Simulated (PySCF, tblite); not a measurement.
Isomers of C8H11F, one GFN2-xTB conformer each. Single-point energies are computed at PBE0/pcSseg-1 (PySCF, gas phase, no added dispersion term), electronic only.

```csv
SMILES,GFN2-xTB relative energy (kJ/mol)
C=C=C1CCC[C@H]1CF,11.4
C=CC[C@@]1(CF)[C@@H]2C[C@@H]21,162.3
C#C[C@@H]1CCCC[C@@H]1F,0.0
```

Conformers: `[CH2:1]=[C:2]=[C:3]1[CH2:4][CH2:5][CH2:6][C@H:7]1[CH2:8][F:9]` with C6–C7–C8–F9 -69°, C2–C3–C4–C5 168°, C3–C4–C5–C6 31°, C4–C5–C6–C7 -38°, C5–C6–C7–C8 -88°; `[CH2:1]=[CH:2][CH2:3][C@@:4]1([CH2:5][F:6])[C@@H:7]2[CH2:8][C@H:9]12` with C1–C2–C3–C4 119°, C2–C3–C4–C5 -68°, C3–C4–C5–F6 -69°; `[CH:1]#[C:2][C@@H:3]1[CH2:4][CH2:5][CH2:6][CH2:7][C@@H:8]1[F:9]` with C2–C3–C4–C5 -64°, C3–C4–C5–C6 -58°, C4–C5–C6–C7 57°, C5–C6–C7–C8 -58°.

What does PBE0/pcSseg-1 give for the same structures?

| SMILES | PBE0/pcSseg-1 E (Eh) | PBE0/pcSseg-1 (kJ/mol) | GFN2-xTB (kJ/mol) | point group |
| --- | --- | --- | --- | --- |
| C#C[C@@H]1CCCC[C@@H]1F | -410.73557 | 0.0 | 0.0 | C1 |
| C=C=C1CCC[C@H]1CF | -410.73529 | 0.7 | 11.4 | C1 |
| C=CC[C@@]1(CF)[C@@H]2C[C@@H]21 | -410.68785 | 125.3 | 162.3 | C1 |

Both levels put the same isomer lowest; measured from each level's own lowest isomer, the values differ by up to 37.0 kJ/mol (C=CC[C@@]1(CF)[C@@H]2C[C@@H]21: 162.3 against 125.3). As drawn, the lowest has a C≡C bond, which the highest lacks; the highest has a three-membered ring, a C=C bond outside aromatic rings and a quaternary carbon, which the lowest lacks. Neighbours about 10 kJ/mol apart or less (C#C[C@@H]1CCCC[C@@H]1F and C=C=C1CCC[C@H]1CF) can change places with a better method, another conformer or zero-point energy.

Which frontier levels, dipoles and rotational constants go with these structures?

| SMILES | HOMO (eV, PBE0/pcSseg-1) | LUMO (eV) | dipole (D) | A, B, C (MHz) |
| --- | --- | --- | --- | --- |
| C#C[C@@H]1CCCC[C@@H]1F | -7.77 | 0.91 | 2.24 | 1958, 1666, 1211 |
| C=C=C1CCC[C@H]1CF | -7.08 | 0.25 | 1.74 | 2005, 1333, 878.8 |
| C=CC[C@@]1(CF)[C@@H]2C[C@@H]21 | -7.20 | 0.29 | 2.12 | 2439, 1243, 951.2 |

What happens when harmonic zero-point energies from GFN2-xTB frequencies are added?

| SMILES | ZPE (kJ/mol) | electronic (kJ/mol) | with ZPE (kJ/mol) |
| --- | --- | --- | --- |
| C#C[C@@H]1CCCC[C@@H]1F | 442.0 | 0.0 | 3.4 |
| C=C=C1CCC[C@H]1CF | 437.9 | 0.7 | 0.0 |
| C=CC[C@@]1(CF)[C@@H]2C[C@@H]21 | 433.2 | 125.3 | 119.9 |

The zero-point energies span 8.8 kJ/mol. C=C=C1CCC[C@H]1CF becomes the lowest.

As an exercise, what shares would exp(−E/RT) give at 1000 K from these electronic energies alone (no entropy, no degeneracies)?

RT = 8.314 kJ/mol: C#C[C@@H]1CCCC[C@@H]1F 52.2 %, C=C=C1CCC[C@H]1CF 47.8 %, C=CC[C@@]1(CF)[C@@H]2C[C@@H]21 under 0.1 %.

Wall-clock times with 20 atoms in the input: PBE0/pcSseg-1 NMR shielding in PySCF (3 runs), 36 to 88 s each. They ran on one thread of Arm Neoverse N1 or Arm Neoverse V2. The times give a sense of scale. The hosts were shared, so the times are rough.
